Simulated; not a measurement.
```yaml
crystal:
  periodic: [false, false, false]
  atoms:
    - {symbol: Cr, position_ang: [0.000139, -0.001403, 0.001331]}
    - {symbol: C, position_ang: [-0.008599, -0.003946, 1.895121]}
    - {symbol: O, position_ang: [-0.015927, -0.003257, 3.052540]}
    - {symbol: C, position_ang: [0.008981, 0.004060, -1.892031]}
    - {symbol: O, position_ang: [0.016261, 0.009183, -3.049481]}
    - {symbol: C, position_ang: [1.893733, 0.008346, 0.007344]}
    - {symbol: O, position_ang: [3.051168, 0.016247, 0.007896]}
    - {symbol: C, position_ang: [-1.893396, -0.009493, -0.007953]}
    - {symbol: O, position_ang: [-3.050835, -0.013276, -0.014719]}
    - {symbol: C, position_ang: [-0.009042, 1.891952, 0.004644]}
    - {symbol: O, position_ang: [-0.015252, 3.049420, 0.004869]}
    - {symbol: C, position_ang: [0.008754, -1.895201, -0.003063]}
    - {symbol: O, position_ang: [0.014015, -3.052622, -0.006509]}
basis:
  gaussian: {orbitals: ANO-RCC-VTZP, fitting: {mean_field: def2-universal-jkfit}}
hamiltonian: {xc: {name: LC-wPBE}}
scf: {omitted_lower_state_checks: [starts]}
output: {forces: true}
```

```sh
$ dft run in.yaml --threads 4 --pin off --events-out ev --progress --plain --max-ram 9574MiB
```

Shortened log:

```
Functional definition: LC-wPBE
1176 factors; integrals over basis functions are off by at most 3.4e-1 eV
1176 factors; integrals over basis functions are off by at most 2.7e-4 eV
mean field evaluation 1: about -47085.9965 eV, gradient 1.1e2 eV
mean field evaluation 2: about -47046.1439 eV, gradient 2.0e2 eV
mean field evaluation 4: about -47102.3221 eV, gradient 1.0e1 eV
mean field evaluation 8: about -47102.4610 eV, gradient 3.0e-1 eV
mean field evaluation 16: about -47102.4618 eV, gradient 7.1e-5 eV
mean field -47102.46179991 eV, -1730.9835439514 hartree, gradient 7.1e-5 eV, S^2 0.000000; 0 other end points of the search recorded, 0 dependent functions left out
reference -47102.46179993 eV, -1730.9835439521 hartree; 54, 54 occupied and 365, 365 virtual orbitals, 1176 factors
Total energy: -47102.46179993 eV, -1730.9835439521 hartree
Relativity: scalar
Atom 0 at     0.000139    -0.001403     0.001331 Å, force     0.000489    -0.003651     0.003473 eV/Å
Atom 1 at    -0.008599    -0.003946     1.895121 Å, force    -0.022400     0.006061     2.714691 eV/Å
Atom 2 at    -0.015927    -0.003257     3.052540 Å, force     0.021400    -0.005067    -2.826587 eV/Å
Atom 3 at     0.008981     0.004060    -1.892031 Å, force     0.021730     0.014837    -2.716234 eV/Å
Atom 4 at     0.016261     0.009183    -3.049481 Å, force    -0.021008    -0.014996     2.826843 eV/Å
Atom 5 at     1.893733     0.008346     0.007344 Å, force     2.715449     0.023090    -0.004403 eV/Å
Atom 6 at     3.051168     0.016247     0.007896 Å, force    -2.826838    -0.022466     0.003320 eV/Å
Atom 7 at    -1.893396    -0.009493    -0.007953 Å, force    -2.715550    -0.006661    -0.017393 eV/Å
Atom 8 at    -3.050835    -0.013276    -0.014719 Å, force     2.826684     0.007505     0.017874 eV/Å
Atom 9 at    -0.009042     1.891952     0.004644 Å, force    -0.015946     2.716294    -0.004043 eV/Å
Atom 10 at    -0.015252     3.049420     0.004869 Å, force     0.016124    -2.826867     0.002508 eV/Å
Atom 11 at     0.008754    -1.895201    -0.003063 Å, force     0.012879    -2.714382    -0.009624 eV/Å
Atom 12 at     0.014015    -3.052622    -0.006509 Å, force    -0.013012     2.826302     0.009575 eV/Å
Dipole moment:     0.000169    -0.001629     0.001541 e Å
Checks for a lower state left out: starts
```

Hardware: 4 threads of Intel Xeon Platinum 8259CL on a shared host. Wall time 39 s, peak host memory 3.1 GiB.

DK, ANO-RCC and x2c sets are all-electron and run with scalar relativity unless a key says otherwise. LC-ωPBE has ω = 0.4 bohr⁻¹. The restricted singlet is unstable towards broken spin symmetry in Hartree–Fock (as tested in another run); at RKS LC-ωPBE/ANO-RCC-VTZP this wasn't settled.
